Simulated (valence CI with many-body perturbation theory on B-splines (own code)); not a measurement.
## Level structure of Es XCV

Computed by relativistic CI+MBPT: three valence electrons over a frozen Dirac-Fock core [He], a basis of 9 s, 9 p, 8 d, 6 f, 3 g, 1 h functions for each j, with the one-electron correlation potential Σ1, the two-electron term Σ2, the three-electron term Σ3, Breit, model QED; selected CI, second order for the rest, scaled by the run's own slope (own B-spline code, finite nucleus).

The last digits are not significant, and no measured levels were compared; by estimate large intervals hold to a few tenths of a per cent, small ones and those within an open d or f shell to about a per cent.

Levels 1 to 43 of 43, with energies above the lowest level, (2s^2 2p1/2) J=1/2. "Leading %" is the weight of the configuration and term that name the level; weights of strongly mixed levels are sums over their largest components and can fall short, so below about 35 % the name and the second component can differ from the true leading terms, or belong to a minority configuration. In the jj column 3d3/2^4 stands for four electrons in 3d with j = 3/2. Lifetimes count E1, E2, E3, M1 and M2 decay at the calculated energies, and are blank where another channel may lead or the interval is too uncertain; long ones can be off by a factor of two.

```tsv
No.	Configuration	Term	J	E (Ry)	Leading %	Leading jj	Lifetime
1	2s²2p	²P°	1/2	0.0	100	2s^2 2p1/2 (100 %)	
2	2s2p²	⁴P	1/2	34.1	46	2s 2p1/2^2 (100 %)	17.7 ps
3	2s²2p	²P°	3/2	433.7	99	2s^2 2p3/2 (99 %)	460 fs
4	2s2p²	⁴P	3/2	457.6	89	2s 2p1/2 2p3/2 (100 %)	278 fs
5	2s2p²	²D	5/2	460.7	66	2s 2p1/2 2p3/2 (100 %)	24.2 ps
6	2s2p²	²D	3/2	469.5	60	2s 2p1/2 2p3/2 (100 %)	3.69 fs
7	2s2p²	²P	1/2	469.7	67	2s 2p1/2 2p3/2 (100 %)	3.52 fs
8	2p³	²P°	3/2	504.1	50	2p1/2^2 2p3/2 (99 %)	4.91 fs
9	2s2p²	⁴P	5/2	892.9	66	2s 2p3/2^2 (100 %)	15.0 fs
10	2s2p²	²S	1/2	905.2	67	2s 2p3/2^2 (100 %)	4.58 fs
11	2s2p²	²P	3/2	905.3	57	2s 2p3/2^2 (100 %)	2.37 fs
12	2p³	⁴S°	3/2	931.9	56	2p1/2 2p3/2^2 (100 %)	2.41 fs
13	2p³	²D°	5/2	933.2	100	2p1/2 2p3/2^2 (100 %)	2.47 fs
14	2p³	²P°	1/2	940.1	100	2p1/2 2p3/2^2 (100 %)	2.34 fs
15	2p³	²P°	3/2	1370.9	50	2p3/2^3 (100 %)	1.61 fs
16	2s²3s	²S	1/2	1606.1	98	2s^2 3s (98 %)	731 as
17	2s²3p	²P°	1/2	1616.6	97	2s^2 3p1/2 (97 %)	18.8 fs
18	2s2p3s	⁴P°	1/2	1628.7	86	2s 2p1/2 3s (99 %)	806 as
19	2s2p3s	⁴P°	3/2	1631.1	57	2s 2p1/2 3s (100 %)	739 as
20	2s2p3s	²P°	1/2	1635.3	96	2s 2p1/2 3s (99 %)	868 as
21	2s2p3p	⁴D	1/2	1637.5	72	2s 2p1/2 3p1/2 (100 %)	1.24 fs
22	2s2p3p	⁴D	3/2	1639.8	38	2s 2p1/2 3p1/2 (100 %)	495 as
23	2s2p3p	⁴P	1/2	1646.2	44	2s 2p1/2 3p1/2 (99 %)	836 as
24	2p²3s	⁴P	1/2	1668.2	44	2p1/2^2 3s (98 %)	894 as
25	2p²3p	²P°	1/2	1676.1	47	2p1/2^2 3p1/2 (98 %)	322 as
26	2s²3p	²P°	3/2	1744.8	99	2s^2 3p3/2 (99 %)	13.1 fs
27	2s²3d	²D	3/2	1750.6	98	2s^2 3d3/2 (98 %)	152 as
28	2s2p3p	⁴P	3/2	1767.3	32	2s 2p1/2 3p3/2 (100 %)	2.20 fs
29	2s2p3p	²D	5/2	1769.9	43	2s 2p1/2 3p3/2 (99 %)	11.0 fs
30	2s2p3p	²D	3/2	1770.7	42	2s 2p1/2 3p3/2 (100 %)	1.01 fs
31	2s2p3p	²P	1/2	1771.0	45	2s 2p1/2 3p3/2 (100 %)	608 as
32	2s2p3d	⁴F°	3/2	1772.1	66	2s 2p1/2 3d3/2 (100 %)	552 as
33	2s2p3d	²F°	5/2	1774.8	38	2s 2p1/2 3d3/2 (100 %)	1.01 fs
34	2s2p3d	²P°	3/2	1776.3	30	2s 2p1/2 3d3/2 (100 %)	133 as
35	2s2p3d	⁴D°	1/2	1776.7	51	2s 2p1/2 3d3/2 (100 %)	124 as
36	2s²3d	²D	5/2	1780.6	98	2s^2 3d5/2 (98 %)	188 as
37	2s2p3d	⁴P°	5/2	1802.6	32	2s 2p1/2 3d5/2 (100 %)	188 as
38	2p²3p	²P°	3/2	1804.7	21	2p1/2^2 3p3/2 (65 %)	403 as
39	2s2p3d	²F°	7/2	1805.2	43	2s 2p1/2 3d5/2 (100 %)	190 as
40	2s2p3d	²F°	5/2	1806.3	43	2s 2p1/2 3d5/2 (100 %)	188 as
41	2s2p3d	²D°	3/2	1807.7	19	2s 2p1/2 3d5/2 (65 %)	255 as
42	2p²3d	²D	3/2	1810.2	44	2p1/2^2 3d3/2 (99 %)	956 as
43	2p²3d	²D	5/2	1840.8	38	2p1/2^2 3d5/2 (99 %)	189 as
```

The ionisation energy to 2s² ¹S0 of the next ion comes out as 38092 eV (NIST: 38100 ± 400 eV (theoretical)). All 43 levels together are meant to be complete up to 1841.8 Ry.

The run behind this took 8.8 s (wall time) on one thread of Arm Neoverse V2. The host was shared with other jobs, which can slow a run.
